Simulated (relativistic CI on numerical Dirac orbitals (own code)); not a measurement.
## Ts⁹⁴⁺: sensitivity of the levels to the model

Base calculation: Dirac-Coulomb-Breit CI, separate exchange-only KLI orbitals for each configuration, model QED (radiative potential, 1s self-energy scaled to tabulated hydrogen-like ionisation energies up to Z = 110 and extrapolated), unscaled Slater integrals.

Configuration list (outside the closed core [Ne]): 3s²3p⁶3d⁵, 3s²3p⁵3d⁶, 3s²3p⁴3d⁷, 3s3p⁶3d⁶, 3p⁶3d⁷, 3s²3p⁶3d⁴4s, 3s3p⁵3d⁷, 3s²3p⁶3d⁴4p, 3s²3p⁶3d⁴4d, 3s²3p⁴3d⁶4s, 3s²3p⁵3d⁵4s, 3s²3p⁶3d⁴4f, 3s²3p⁶3d³4s², 3s²3p⁴3d⁶4p, 3s²3p⁶3d³4s4p, 3s²3p⁵3d⁵4p, 3s²3p⁶3d³4s4d, 3s²3p⁵3d⁴4s², 3s²3p⁶3d⁴5s, 3s²3p⁶3d³4p², 3s3p⁵3d⁶4s, 3s²3p⁶3d⁴5d, 3s3p⁶3d⁵4s, 3s²3p⁶3d⁴5g, 3s²3p⁶3d³4d², 3p⁶3d⁵4s². Levels of other configurations are missing.

The lowest level and the first level of each name with at least 55 % of one term (blank where a level has no safe partner in the second run):

```
            Level  Base (eV)  Shift (eV)
  3s²3p⁶3d⁵ ²D5/2       0.00        0.00
  3s²3p⁶3d⁵ ²D3/2     670.84       +0.48
 3s²3p⁶3d⁵ ²I13/2    1202.15       -3.45
  3s²3p⁶3d⁵ ⁴G9/2    1203.01       -2.79
  3s²3p⁶3d⁵ ⁴D1/2    1219.32       -1.84
  3s²3p⁶3d⁵ ⁴F5/2    1239.28       -1.31
  3s²3p⁶3d⁵ ²P3/2    1295.94       -0.36
3s²3p⁵3d⁶ ⁴H°13/2    1773.87            
3s²3p⁵3d⁶ ⁴I°15/2    1784.37
```

At this charge energies of transitions that change n are usually good to better than 1 %, and those within a shell (Δn = 0) to a few per cent.

Q: One thing was changed in a second run, which moved the levels as shown. Which?
A. QED terms removed
B. Breit term removed
C. valence Slater integrals scaled by 0.9
D. only the first 3 configurations
E. only the first configuration

A: E. Only the first configuration. With fewer configurations the levels that remain lose their mixing partners.

LS names give the leading component of a level, which can be under half, so a name can repeat, a term be missing and a line seem to break the LS rules.

Run times: of two timed runs behind this, the shorter took 0.05 s of wall time and the longer 16 s, on one thread (processor not recorded).
